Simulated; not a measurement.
Harmonic frequencies (cm⁻¹) at PBE0-D4/def2-TZVP from the program: 71, 73, 89, 106, 154, 225, 316, 379, 461, 493, 768, 778, 831, 844, 874, 884, 905, 1146, 1180, 1216, 1480, 1492, 1501, 2149, 2156, 2162, 2196, 3026, 3097, 3131.

Each molecule was computed in one conformer, which needn't be the lowest.

(1) Which molecule is it?
A. `C[SiH](N)N`
B. `CC[SiH2]O`
C. `CO[SiH](N)Cl`
D. `CO[SiH](F)[GeH3]`

Answers

(1) D.

Wall-clock times of runs on species here: PBE0-D4/def2-TZVP vibrational analysis (4 runs), 65 s to 4.3 min each. They ran on 4 threads of various Arm Neoverse and Intel Xeon processors. Shared hosts; development build.
